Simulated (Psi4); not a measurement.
Cl₂F₄Ga₂, singlet, at a GFN2-xTB geometry (such geometries of metal compounds can be far from the true shape); BLYP/STO-3G run with Psi4.

Input for Psi4:
```
memory 2 GB

molecule {
0 1
  Ga    1.48853593   -0.00140692   -0.00941002
  Ga   -1.48853593    0.00140692    0.00941002
  Cl    0.00163966    1.67292292    0.00924832
  F     2.46114585   -0.02111287    1.43230365
  F     2.44287632    0.01647775   -1.46330522
  Cl   -0.00163966   -1.67292292   -0.00924832
  F    -2.44285519    0.00508666    1.46342443
  F    -2.46116699   -0.00045154   -1.43242286
}

set basis sto-3g

energy('blyp')
print_variables()
```

What the program printed (banner, timings and long lists left out):

```
   => Loading Basis Set <=

    Name: STO-3G
    Role: ORBITAL
    Keyword: BASIS

         ---------------------------------------------------------
                                   SCF
               by Justin Turney, Rob Parrish, Andy Simmonett
                          and Daniel G. A. Smith
                              RKS Reference
         ---------------------------------------------------------

  ==> Geometry <==

    Molecular point group: c1
    Full point group: C1

    Geometry (in Angstrom), charge = 0, multiplicity = 1:

       Center              X                  Y                   Z               Mass
    ------------   -----------------  -----------------  -----------------  -----------------
         GA           1.488535930669    -0.001406920000    -0.009410020000    68.925573500000
         GA          -1.488535929331     0.001406920000     0.009410020000    68.925573500000
         CL           0.001639660669     1.672922920000     0.009248320000    34.968852682000
         F            2.461145850669    -0.021112870000     1.432303650000    18.998403162730
         F            2.442876320669     0.016477750000    -1.463305220000    18.998403162730
         CL          -0.001639659331    -1.672922920000    -0.009248320000    34.968852682000
         F           -2.442855189331     0.005086660000     1.463424430000    18.998403162730
         F           -2.461166989331    -0.000451540000    -1.432422860000    18.998403162730

  Running in c1 symmetry.

  Rotational constants: A =      0.04748  B =      0.01829  C =      0.01759 [cm^-1]
  Rotational constants: A =   1423.34196  B =    548.31682  C =    527.46843 [MHz]
  Nuclear repulsion = 1453.141033130177902

  Charge       = 0
  Multiplicity = 1
  Electrons    = 132
  Nalpha       = 66
  Nbeta        = 66

  ==> Algorithm <==

  SCF Algorithm Type is DF.
  DIIS enabled.
  MOM disabled.
  Fractional occupation disabled.
  Guess Type is SAD.
  Energy threshold   = 1.00e-06
  Density threshold  = 1.00e-06
  Integral threshold = 1.00e-12

  ==> Primary Basis <==

  Basis Set: STO-3G
    Blend: STO-3G
    Number of shells: 38
    Number of basis functions: 74
    Number of Cartesian functions: 76
    Spherical Harmonics?: true
    Max angular momentum: 2

  ==> DFT Potential <==

   => LibXC <=

    Version 7.1.2
    S. Lehtola, C. Steigemann, M. J. T. Oliveira, and M. A. L. Marques,  SoftwareX 7, 1–5 (2018) (10.1016/j.softx.2017.11.002)

   => Composite Functional: BLYP <=

    BLYP GGA Exchange-Correlation Functional

    P.J. Stephens et. al., J. Phys. Chem., 98, 11623-11627, 1994
    B. Miehlich et. al., Chem. Phys. Lett., 157(3), 200-206 1989

    Deriv               =              1
    GGA                 =           TRUE
    Meta                =          FALSE

    Exchange Hybrid     =          FALSE
    MP2 Hybrid          =          FALSE

   => Exchange Functionals <=

    1.0000     XC_GGA_X_B88

   => Correlation Functionals <=

    1.0000     XC_GGA_C_LYP

   => LibXC Density Thresholds  <==

    XC_GGA_C_LYP:  1.00E-14
    XC_GGA_X_B88:  1.00E-15

   => Molecular Quadrature <=

    Radial Scheme          =       TREUTLER
    Pruning Scheme         =           NONE
    Nuclear Scheme         =       TREUTLER

    Blocking Scheme        =         OCTREE
    BS radius alpha        =              1
    Pruning alpha          =              1
    Radial Points          =             75
    Spherical Points       =            302
    Total Points           =         166331
    Total Blocks           =           1312
    Max Points             =            256
    Max Functions          =             62
    Weights Tolerance      =       1.00E-15

   => Loading Basis Set <=

    Name: (STO-3G AUX)
    Role: JKFIT
    Keyword: DF_BASIS_SCF

  ==> Integral Setup <==

  SCF_SUBTYPE=INCORE selected. In-core MEM_DF algorithm will be used.
  Using in-core AOs.

  ==> MemDFJK: Density-Fitted J/K Matrices <==

    J tasked:                   Yes
    K tasked:                    No
    wK tasked:                   No
    Algorithm:                 Core
    Schwarz Cutoff:           1E-12
    Mask sparsity (%):      18.0424
    Fitting Condition:        1E-10

   => Auxiliary Basis Set <=

  Basis Set: (STO-3G AUX)
    Blend: DEF2-UNIVERSAL-JKFIT
    Number of shells: 296
    Number of basis functions: 1096
    Number of Cartesian functions: 1424
    Spherical Harmonics?: true
    Max angular momentum: 5

  Minimum eigenvalue in the overlap matrix is 3.3074598460E-01.
  Reciprocal condition number of the overlap matrix is 1.5341620813E-01.
    Using symmetric orthogonalization.

  ==> Pre-Iterations <==

  SCF Guess: Superposition of Atomic Densities via on-the-fly atomic UHF (no occupation information).

   -------------------------
    Irrep   Nso     Nmo
   -------------------------
     A         74      74
   -------------------------
    Total      74      74
   -------------------------

  ==> Iterations <==

                           Total Energy        Delta E     RMS |[F,P]|

   @DF-RKS iter SAD: -5105.15148825992128   -5.10515e+03   0.00000e+00
   @DF-RKS iter   1: -5106.64171074896058   -1.49022e+00   1.74062e-02 DIIS/ADIIS
   @DF-RKS iter   2: -5060.81256805131670    4.58291e+01   2.73297e-02 DIIS/ADIIS
   @DF-RKS iter   3: -5107.58267328209513   -4.67701e+01   9.50924e-03 DIIS/ADIIS
   @DF-RKS iter   4: -5105.17359099387795    2.40908e+00   2.85211e-02 DIIS/ADIIS
   @DF-RKS iter   5: -5107.12006803663917   -1.94648e+00   1.57732e-02 DIIS/ADIIS
   @DF-RKS iter   6: -5106.88854543476191    2.31523e-01   1.75235e-02 DIIS/ADIIS
   @DF-RKS iter   7: -5106.94674557269445   -5.82001e-02   1.70184e-02 DIIS/ADIIS
   @DF-RKS iter   8: -5107.30562309566085   -3.58878e-01   1.31965e-02 DIIS/ADIIS
   @DF-RKS iter   9: -5107.27119448055601    3.44286e-02   1.36201e-02 DIIS/ADIIS
   @DF-RKS iter  10: -5107.11196580714568    1.59229e-01   1.54533e-02 DIIS/ADIIS
[...]
   @DF-RKS iter  46: -5105.18694564817088   -5.63863e+00   3.18526e-02 DIIS/ADIIS
   @DF-RKS iter  47: -5105.59892512790611   -4.11979e-01   2.75866e-02 DIIS/ADIIS
   @DF-RKS iter  48: -5106.92765934981253   -1.32873e+00   1.61867e-02 DIIS/ADIIS
   @DF-RKS iter  49: -5107.91124624233998   -9.83587e-01   6.22279e-03 DIIS/ADIIS
   @DF-RKS iter  50: -5096.54910005848069    1.13621e+01   6.72880e-02 DIIS/ADIIS
   @DF-RKS iter  51: -5107.72329749564142   -1.11742e+01   9.71705e-03 DIIS/ADIIS
   @DF-RKS iter  52: -5100.72141145992737    7.00189e+00   3.76904e-02 DIIS/ADIIS
   @DF-RKS iter  53: -5106.81672813969180   -6.09532e+00   2.10601e-02 DIIS/ADIIS
   @DF-RKS iter  54: -5107.69306722327292   -8.76339e-01   1.15894e-02 DIIS/ADIIS
   @DF-RKS iter  55: -5105.60565215019415    2.08742e+00   2.87804e-02 DIIS/ADIIS
   @DF-RKS iter  56: -5106.81864394102467   -1.21299e+00   2.14178e-02 DIIS/ADIIS
   @DF-RKS iter  57: -5104.64506469852859    2.17358e+00   3.28898e-02 DIIS/ADIIS
   @DF-RKS iter  58: -5107.32138883524749   -2.67632e+00   1.73407e-02 DIIS/ADIIS
   @DF-RKS iter  59: -5108.03442618855388   -7.13037e-01   6.03783e-03 DIIS/ADIIS
   @DF-RKS iter  60: -5105.26476840896703    2.76966e+00   2.33406e-02 DIIS/ADIIS
   @DF-RKS iter  61: -5108.07712692886980   -2.81236e+00   4.13230e-03 DIIS/ADIIS
   @DF-RKS iter  62: -5106.78705913467456    1.29007e+00   2.17197e-02 DIIS/ADIIS
   @DF-RKS iter  63: -5105.95503030352211    8.32029e-01   2.52656e-02 DIIS/ADIIS
   @DF-RKS iter  64: -5107.28179867819654   -1.32677e+00   1.69589e-02 DIIS/ADIIS
   @DF-RKS iter  65: -5107.26943654974366    1.23621e-02   1.52707e-02 DIIS/ADIIS
   @DF-RKS iter  66: -5106.31256757522897    9.56869e-01   2.46846e-02 DIIS/ADIIS
   @DF-RKS iter  67: -5105.92154944672347    3.91018e-01   2.59670e-02 DIIS/ADIIS
   @DF-RKS iter  68: -5106.42317675281538   -5.01627e-01   2.37664e-02 DIIS/ADIIS
   @DF-RKS iter  69: -5107.32392705549046   -9.00750e-01   1.45700e-02 DIIS/ADIIS
   @DF-RKS iter  70: -5107.34990080986063   -2.59738e-02   1.50255e-02 DIIS/ADIIS
   @DF-RKS iter  71: -5107.37874348421337   -2.88427e-02   1.71632e-02 DIIS/ADIIS
   @DF-RKS iter  72: -5107.54716303463738   -1.68420e-01   9.71532e-03 DIIS/ADIIS
   @DF-RKS iter  73: -5107.67930968822839   -1.32147e-01   1.40413e-02 DIIS/ADIIS
   @DF-RKS iter  74: -5105.53670075695572    2.14261e+00   2.59373e-02 DIIS/ADIIS
   @DF-RKS iter  75: -5108.17041133190014   -2.63371e+00   1.59695e-03 DIIS/ADIIS
   @DF-RKS iter  76: -5104.71202812210140    3.45838e+00   3.36644e-02 DIIS/ADIIS
   @DF-RKS iter  77: -5105.55697169225914   -8.44944e-01   2.78242e-02 DIIS/ADIIS
   @DF-RKS iter  78: -5105.51259969527109    4.43720e-02   2.80758e-02 DIIS/ADIIS
   @DF-RKS iter  79: -5105.60288769194722   -9.02880e-02   2.75096e-02 DIIS/ADIIS
   @DF-RKS iter  80: -5105.10987755198403    4.93010e-01   3.11773e-02 DIIS/ADIIS
   @DF-RKS iter  81: -5105.39994071634374   -2.90063e-01   2.91967e-02 DIIS/ADIIS
   @DF-RKS iter  82: -5105.31607765691842    8.38631e-02   2.95792e-02 DIIS/ADIIS
   @DF-RKS iter  83: -5106.17967096085522   -8.63593e-01   2.36287e-02 DIIS/ADIIS
   @DF-RKS iter  84: -5106.04355072703311    1.36120e-01   2.42930e-02 DIIS/ADIIS
   @DF-RKS iter  85: -5106.44605317069636   -4.02502e-01   2.29220e-02 DIIS/ADIIS
   @DF-RKS iter  86: -5052.99602876669360    5.34500e+01   5.66704e-02 DIIS/ADIIS
   @DF-RKS iter  87: -5106.72501343218482   -5.37290e+01   1.77020e-02 DIIS/ADIIS
   @DF-RKS iter  88: -5107.83244717631806   -1.10743e+00   6.57779e-03 DIIS/ADIIS
   @DF-RKS iter  89: -5073.21076548396377    3.46217e+01   1.11292e-01 ADIIS
   @DF-RKS iter  90: -5098.09940169341007   -2.48886e+01   5.37827e-02 DIIS/ADIIS
   @DF-RKS iter  91: -5102.01692096039096   -3.91752e+00   3.92042e-02 DIIS/ADIIS
   @DF-RKS iter  92: -5099.85290206756144    2.16402e+00   4.42161e-02 DIIS/ADIIS
   @DF-RKS iter  93: -5101.52722044631901   -1.67432e+00   4.10083e-02 DIIS/ADIIS
   @DF-RKS iter  94: -5101.34456541597774    1.82655e-01   4.25580e-02 DIIS/ADIIS
   @DF-RKS iter  95: -5101.77191089959888   -4.27345e-01   4.09430e-02 DIIS/ADIIS
   @DF-RKS iter  96: -5099.64817443529773    2.12374e+00   4.53352e-02 DIIS/ADIIS
   @DF-RKS iter  97: -5096.02617321613252    3.62200e+00   6.77372e-02 DIIS/ADIIS
   @DF-RKS iter  98: -5105.23591880928143   -9.20975e+00   2.54121e-02 DIIS/ADIIS
   @DF-RKS iter  99: -5099.47784194300857    5.75808e+00   3.91323e-02 DIIS/ADIIS
   @DF-RKS iter 100: -5107.34027273264383   -7.86243e+00   1.10911e-02 DIIS/ADIIS

PsiException: Could not converge SCF iterations in 100 iterations.

  Failed to converge.

Traceback (most recent call last):
  File "psi4", line 375, in <module>
  File "<string>", line 28, in <module>
  File "site-packages/psi4/driver/driver.py", line 533, in energy
  File "site-packages/psi4/driver/procrouting/proc.py", line 2760, in run_scf
  File "site-packages/psi4/driver/procrouting/proc.py", line 2047, in scf_helper
  File "site-packages/psi4/driver/procrouting/scf_proc/scf_iterator.py", line 93, in scf_compute_energy
  File "site-packages/psi4/driver/procrouting/scf_proc/scf_iterator.py", line 86, in scf_compute_energy
  File "site-packages/psi4/driver/procrouting/scf_proc/scf_iterator.py", line 609, in scf_iterate

psi4.driver.p4util.exceptions.SCFConvergenceError: Could not converge SCF iterations in 100 iterations.

Printing out the relevant lines from the Psithon --> Python processed input file:
      F    -2.44285519    0.00508666    1.46342443
      F    -2.46116699   -0.00045154   -1.43242286
    """)
    core.IO.set_default_namespace("")
    core.set_global_option("BASIS", "sto-3g")
--> energy('blyp')
    print_variables()

!-------------------------------------------------------!
!                                                       !
!  Could not converge SCF iterations in 100 iterations. !
!                                                       !
!-------------------------------------------------------!
```

Convergence was not reached.
